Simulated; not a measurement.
Species: C10H9N, SMILES `Cc1ccc2ncccc2c1` (charge 0, multiplicity 1).

**Question.** Give a relaxed geometry from B3LYP-D3(BJ)/def2-SVP.

**Answer.** the end point of this relaxation (outside a Z-matrix the atoms follow the SMILES, hydrogens last).
Z-matrix (Å, degrees):
```
C
C 1 1.4192
C 2 1.3772 1 119.30
H 3 1.0921 2 121.40 1 -180.00
H 2 1.0936 3 121.21 4 0.00
C 3 1.4199 4 119.88 2 180.00
N 6 1.3149 3 123.91 4 180.00
C 7 1.3607 6 118.26 3 0.00
H 6 1.0973 7 116.76 8 179.99
C 1 1.4212 2 123.30 5 0.01
C 10 1.3817 1 121.48 2 -179.99
H 10 1.0939 11 120.00 1 -180.00
C 8 1.4225 7 119.09 6 180.00
C 13 1.3755 8 120.62 7 -179.99
H 13 1.0915 14 121.91 11 -179.99
H 14 1.0937 13 119.69 15 0.00
C 11 1.5061 10 121.88 12 -0.05
H 17 1.0995 11 111.68 10 0.64
H 17 1.1029 18 108.01 11 -122.44
H 17 1.1030 18 107.98 19 -115.18
```
